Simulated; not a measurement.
Reactions of BBrClH₃Si (`Cl[SiH2]BBr`).

Isolated molecules relaxed with PBE0-D4/def2-TZVP; ΔE leaves out vibrations. CCSD(T)/CBS adds triple-zeta CCSD(T) − MP2 to the extrapolated MP2 energy (def2 sets, frozen cores). This one scheme is used for every species, atoms too. DFT in def2-TZVPP. B3LYP here is the variant with VWN-RPA as its local correlation; programs differ in this. Open shells (•) are unrestricted, without spin–orbit coupling. Spin–orbit coupling would lower the free atoms: a little for B, Cl, Si; clearly for Br. For Br outer-core shells are correlated without core-valence functions, so the limit isn't a true one: a few kJ/mol of doubt a bond, and 10 to 20 or more in all where bonds break to atoms. Scalar relativity is left out up to krypton. Each species was taken in one conformer, which may not be the lowest.

| reaction | CCSD(T)/CBS(def2) (kJ/mol) |
| --- | --- |
| `Cl[SiH2]BBr` + `O[SiH](Cl)Cl` → `Cl[SiH2]O[SiH](Cl)Cl` + `BBr` | -132 |
| `Cl[SiH2]BBr` + CH₄ → `C[SiH2]BBr` + HCl | ? |
| `Cl[SiH2]BBr` → `BBr` + `[SiH]Cl` | 180 |
| `Cl[SiH2]BBr` + H₂ → `BBr` + `[SiH3]Cl` | -34 |
| `Cl[SiH2]BBr` + H₂ → `B[SiH2]Cl` + HBr | ? |
| `Cl[SiH2]BBr` + `S[SiH2]Cl` → `Cl[SiH2]S[SiH2]Cl` + `BBr` | -83 |
| `Cl[SiH2]BBr` + HBr → `BrBBr` + `[SiH3]Cl` | ? |
| `Cl[SiH2]BBr` → `ClBBr` + `[SiH2]` | 226 |
| `Cl[SiH2]BBr` → B• + Br• + Cl• + 3 H• + Si• | 2121 |
| `Cl[SiH2]BBr` + `CC(N)=O` → `CC(=O)N[SiH2]Cl` + `BBr` | -82 |

(1) Fill in the missing values. (Estimate.)

Largest T1 diagnostic: 0.014, for `CC(N)=O`.

Answers

(1) The program gave: `Cl[SiH2]BBr` + CH₄ → `C[SiH2]BBr` + HCl: +99.5 kJ/mol; `Cl[SiH2]BBr` + H₂ → `B[SiH2]Cl` + HBr: +77.6 kJ/mol; `Cl[SiH2]BBr` + HBr → `BrBBr` + `[SiH3]Cl`: -95.7 kJ/mol.

Wall times of runs on species here (2 to 12 atoms): PBE0-D4/def2-TZVPP single point (19 runs), 0.05 to 8.5 s each on 2 to 4 threads, plus one NVIDIA H100 GPU for 2 of the runs; PBE0-D4/def2-TZVP vibrational analysis (14 runs), 0.15 s to 1.7 min each on 2 to 4 threads. They ran on various AMD EPYC, Arm Neoverse and Intel Xeon processors (where recorded). Some hosts and some GPUs were shared with other jobs. The program was a development build.
